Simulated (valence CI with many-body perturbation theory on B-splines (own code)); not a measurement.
Rf99+: electric-dipole lines

Level of theory: relativistic CI+MBPT: three valence electrons over a frozen Dirac-Fock core [He], a basis of 11 s, 11 p, 10 d, 8 f, 5 g, 2 h functions for each j, with the one-electron correlation potential Σ1, the two-electron term Σ2, the three-electron term Σ3, Breit, model QED; selected CI, second order for the rest, scaled by the run's own slope (own B-spline code, finite nucleus).

The last digits are not significant, and no measured levels were compared; by estimate large intervals hold to a few tenths of a per cent, small ones and those within an open d or f shell to about a per cent.

Lines 51 to 100 of 582 in falling wavelength, among levels below 39083 eV, chosen from the strongest by gf and those to the six lowest levels. Wavelengths and rates use the calculated energies. Electric multipoles are in the length gauge, E1 and E2 with the static RPA response of the core. Weak lines are less certain than strong ones. Lines between different terms over intervals too small for the method are left out, as are lines whose strength nearly cancels. The highest levels of a list are the least certain.

Levels are named by their leading jj configuration (3d3/2^4 stands for four electrons in 3d with j = 3/2), which in mixed levels can hold well under half, so a name can repeat and another be missing. Letters in brackets count levels of one name in rising energy.

```
λ vac (nm)                          Upper                          Lower   A (s⁻¹)  log gf  Branch %
     2.560     (2s 2p1/2 5d3/2) J=3/2 [a]     (2s 2p1/2 5p1/2) J=1/2 [a]  4.14e+12    0.21       0.4
     2.554         (2s 2p1/2 5p3/2) J=1/2        (2s 2p1/2 5s) J=1/2 [b]  2.42e+12   -0.33       0.4
     2.554         (2s 2p1/2 5d3/2) J=5/2         (2s 2p1/2 5p1/2) J=3/2  4.16e+12    0.39       0.7
     2.538     (2s 2p1/2 5d3/2) J=3/2 [b]         (2s 2p1/2 5p1/2) J=3/2  1.91e+12   -0.13       0.1
     2.537          (2p1/2^2 5p3/2) J=3/2             (2p1/2^2 5s) J=1/2  3.56e+12    0.14       0.7
     2.522     (2s 2p1/2 5p3/2) J=3/2 [b]        (2s 2p1/2 5s) J=1/2 [b]  2.57e+12   -0.01       0.5
     2.498     (2s 2p1/2 5p3/2) J=3/2 [a]        (2s 2p1/2 5s) J=1/2 [a]  4.71e+12    0.25       1.3
     2.494             (2s^2 5p3/2) J=3/2                (2s^2 5s) J=1/2  4.78e+12    0.25       2.6
     2.489          (2p1/2^2 5p1/2) J=1/2     (2s 2p1/2 5p1/2) J=1/2 [b]  8.11e+11   -0.82       0.1
     2.489         (2s 2p1/2 5p3/2) J=5/2            (2s 2p1/2 5s) J=3/2  4.75e+12    0.42       2.7
     2.487     (2s 2p1/2 5p3/2) J=3/2 [b]            (2s 2p1/2 5s) J=3/2  2.14e+12   -0.10       0.4
     2.465          (2p1/2^2 2p3/2) J=3/2     (2s 2p1/2 2p3/2) J=3/2 [b]  3.59e+10   -1.88       0.0
     2.444             (2p1/2^2 5s) J=1/2        (2s 2p1/2 5s) J=1/2 [b]  1.75e+12   -0.50       0.3
     2.429          (2p1/2^2 5p3/2) J=3/2         (2s 2p1/2 5p3/2) J=1/2  1.16e+12   -0.39       0.2
     2.167  (2p1/2 2p3/2 3d5/2) J=5/2 [b]  (2p1/2 2p3/2 3p3/2) J=3/2 [b]  5.11e+11   -0.67       0.0
     2.162  (2p1/2 2p3/2 3d5/2) J=7/2 [b]  (2p1/2 2p3/2 3p3/2) J=5/2 [b]  5.65e+11   -0.50       0.0
     2.146     (2s 2p3/2 3d5/2) J=7/2 [a]     (2s 2p3/2 3p3/2) J=5/2 [a]  6.14e+11   -0.47       0.0
     2.143         (2s 2p1/2 3d5/2) J=7/2         (2s 2p1/2 3p3/2) J=5/2  7.50e+11   -0.38       0.0
     2.142     (2s 2p1/2 3d5/2) J=5/2 [a]     (2s 2p1/2 3p3/2) J=3/2 [a]  7.63e+11   -0.50       0.0
     2.139     (2s 2p3/2 3d5/2) J=3/2 [b]     (2s 2p3/2 3p3/2) J=1/2 [b]  5.45e+11   -0.83       0.0
     2.138          (2p1/2^2 3d5/2) J=5/2          (2p1/2^2 3p3/2) J=3/2  6.64e+11   -0.56       0.0
     2.136  (2p1/2 2p3/2 3d5/2) J=7/2 [a]  (2p1/2 2p3/2 3p3/2) J=5/2 [a]  7.75e+11   -0.37       0.1
     2.133     (2s 2p3/2 3d5/2) J=5/2 [b]     (2s 2p3/2 3p3/2) J=3/2 [b]  6.76e+11   -0.56       0.0
     2.127         (2s 2p3/2 3d5/2) J=9/2         (2s 2p3/2 3p3/2) J=7/2  7.89e+11   -0.27      14.1
     2.124     (2s 2p1/2 3d5/2) J=5/2 [b]     (2s 2p1/2 3p3/2) J=3/2 [b]  6.69e+11   -0.57       0.0
     2.122      (2p1/2 2p3/2 3d5/2) J=9/2      (2p1/2 2p3/2 3p3/2) J=7/2  7.68e+11   -0.29       0.2
     2.109             (2s^2 3d5/2) J=5/2             (2s^2 3p3/2) J=3/2  8.30e+11   -0.48       0.0
     2.103         (2s 2p1/2 3d5/2) J=3/2         (2s 2p1/2 3p3/2) J=1/2  6.79e+11   -0.74       0.0
     2.102     (2s 2p3/2 3d5/2) J=7/2 [b]     (2s 2p3/2 3p3/2) J=5/2 [b]  8.37e+11   -0.35       0.0
     2.072  (2p1/2 2p3/2 3d5/2) J=5/2 [a]  (2p1/2 2p3/2 3p3/2) J=3/2 [a]  5.33e+11   -0.69       0.0
     2.055     (2s 2p3/2 3d5/2) J=5/2 [a]     (2s 2p3/2 3p3/2) J=3/2 [a]  5.09e+11   -0.71       0.0
     1.954          (2p1/2^2 2p3/2) J=3/2         (2s 2p1/2 2p3/2) J=5/2  1.52e+11   -1.46       0.0
     1.302     (2s 2p1/2 4d3/2) J=3/2 [b]     (2s 2p1/2 4p1/2) J=1/2 [b]  6.45e+12   -0.18       0.2
     1.298         (2s 2p1/2 4d3/2) J=1/2     (2s 2p1/2 4p1/2) J=1/2 [b]  9.91e+12   -0.30       0.2
     1.284             (2s^2 4d3/2) J=3/2             (2s^2 4p1/2) J=1/2  1.20e+13    0.07       0.3
     1.283          (2p1/2^2 4d3/2) J=3/2          (2p1/2^2 4p1/2) J=1/2  1.20e+13    0.07       1.2
     1.281     (2s 2p1/2 4d3/2) J=3/2 [a]     (2s 2p1/2 4p1/2) J=1/2 [a]  1.18e+13    0.06       0.7
     1.280         (2s 2p1/2 4d3/2) J=5/2         (2s 2p1/2 4p1/2) J=3/2  1.20e+13    0.25       1.3
     1.270     (2s 2p1/2 4d3/2) J=3/2 [b]         (2s 2p1/2 4p1/2) J=3/2  5.48e+12   -0.28       0.2
     1.267     (2s 2p1/2 4p3/2) J=3/2 [b]        (2s 2p1/2 4s) J=1/2 [b]  7.88e+12   -0.12       0.9
     1.265         (2s 2p1/2 4p3/2) J=1/2        (2s 2p1/2 4s) J=1/2 [b]  1.24e+13   -0.23       1.1
     1.256          (2p1/2^2 4p3/2) J=3/2             (2p1/2^2 4s) J=1/2  1.44e+13    0.14       1.6
     1.253     (2s 2p1/2 4p3/2) J=3/2 [a]        (2s 2p1/2 4s) J=1/2 [a]  1.43e+13    0.13       2.9
     1.252             (2s^2 4p3/2) J=3/2                (2s^2 4s) J=1/2  1.46e+13    0.14       6.6
     1.250         (2s 2p1/2 4p3/2) J=5/2            (2s 2p1/2 4s) J=3/2  1.46e+13    0.31       6.6
     1.248     (2s 2p1/2 4p3/2) J=3/2 [b]            (2s 2p1/2 4s) J=3/2  6.57e+12   -0.21       0.8
    0.5449     (2s 2p1/2 3d3/2) J=3/2 [b]     (2s 2p1/2 3p1/2) J=1/2 [b]  2.11e+13   -0.42       0.2
    0.5448  (2p1/2 2p3/2 3d3/2) J=5/2 [b]  (2p1/2 2p3/2 3p1/2) J=3/2 [b]  2.31e+13   -0.21       0.2
    0.5435  (2p1/2 2p3/2 3d3/2) J=3/2 [b]  (2p1/2 2p3/2 3p1/2) J=3/2 [b]  2.20e+13   -0.41       0.2
    0.5434         (2s 2p1/2 3d3/2) J=1/2     (2s 2p1/2 3p1/2) J=1/2 [b]  2.91e+13   -0.59       0.3
```

The calculation behind this took 70 s of wall time on one thread of Arm Neoverse V2. The host was shared with other jobs, which can slow a run.
